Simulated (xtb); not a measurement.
C7H7O, doublet, at a GFN2-xTB geometry.

The xtb input:
```
$ xtb mol.xyz --gfn 1 --uhf 1 --etemp 10000 --json

# file mol.xyz
15

C     -2.77485450    -0.31397233    -0.09795376
C     -1.29792260    -0.13873099    -0.03622907
C     -0.45540720    -1.26271643     0.02356923
C      0.90039985    -1.13281791     0.06596932
C      1.53805169     0.17123047     0.05117137
O      2.76698655     0.30614444     0.08995023
C      0.63546333     1.30580553    -0.01312065
C     -0.71777593     1.13931539    -0.05441069
H     -3.10307357    -1.07229238     0.61135704
H     -3.06467633    -0.65514815    -1.09371576
H     -3.29368044     0.61901725     0.10676058
H     -0.90589933    -2.24607811     0.03647089
H      1.54792454    -1.99548828     0.11300103
H      1.08227016     2.28858041    -0.02585172
H     -1.36648507     2.00357152    -0.10159847
```

**Question.** What does this run give for the partial charges in atom order, total energy (a free energy at this electronic temperature), dipole moment?

**Answer.** 
The partial charges in atom order is C1 -0.08, C2 0.01, C3 -0.03, C4 -0.06, C5 0.35, O6 -0.49, C7 -0.06, C8 -0.03, H9 0.05, H10 0.05, H11 0.05, H12 0.05, H13 0.07, H14 0.07, H15 0.05 and the total energy (a free energy at this electronic temperature) is -46.527699 Ry. The dipole moment comes out as 5.90 D.
